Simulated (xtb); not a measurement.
C$_{3}$H$_{5}$O (SMILES [CH2-]C(C)=O), charge -1, singlet, geometry from GFN2-xTB; GFN2-xTB run with xtb.

A correct input:

The xtb input:
```
$ xtb mol.xyz --gfn 2 --chrg -1 --uhf 0 --json

# file mol.xyz
9

O     -0.67653394     0.12080852     1.21849510
C     -0.06126888     0.12894007     0.10847307
C      0.32612189     1.21183915    -0.61146032
C      0.29018244    -1.25671085    -0.49963221
H      0.90307626    -1.82217287     0.20553908
H      0.12514782     2.21732524    -0.26908379
H      0.85011731     1.12295012    -1.55489426
H      0.83013761    -1.16372880    -1.44247163
H     -0.62642017    -1.82525203    -0.67133345
```

It converges to -13.19044 Eh.

Edit:
```diff
-$ xtb mol.xyz --gfn 2 --chrg -1 --uhf 0 --json
+$ xtb mol.xyz --gfn 2 --chrg -1 --uhf 1 --json
```

Task: What does the program do after this edit?

Result: --uhf was given the multiplicity, not the number of unpaired electrons. The program accepts it and gives the same energy as the correct input, -13.19044 Eh, so here the slip does no harm.

Edit:
```diff
-$ xtb mol.xyz --gfn 2 --chrg -1 --uhf 0 --json
+$ xtb mol.xyz --gfn 2 --chrg -1 --uhf 0 --charge=0 --json
```

Task: Predict the outcome of the edited job.

Result: An option is misspelt. The program ignores the option; the run is otherwise unchanged.

Edit:
```diff
-$ xtb mol.xyz --gfn 2 --chrg -1 --uhf 0 --json
+$ xtb mol.xyz --gfn 2 --json
+# file .CHRG
+0
+
```

Task: Predict the outcome of the edited job.

Result: A .CHRG file left from another job sets the charge, as no --chrg was typed. The run ends without an error, but with the wrong result: -12.94003 Eh against -13.19044 Eh for the correct input (157.1 kcal/mol). Signs: gap 5.18 eV in place of 4.76 eV; gradient norm 0.091 Eh/bohr in place of 0.000 Eh/bohr.

Edit:
```diff
 # file mol.xyz
-9
+10
```

Task: What happens when this is run?

Result: The first line of the XYZ file counts one atom too many. The program stops before any SCF cycle: `-1- Error: Atom number missmatch in xyz file`.
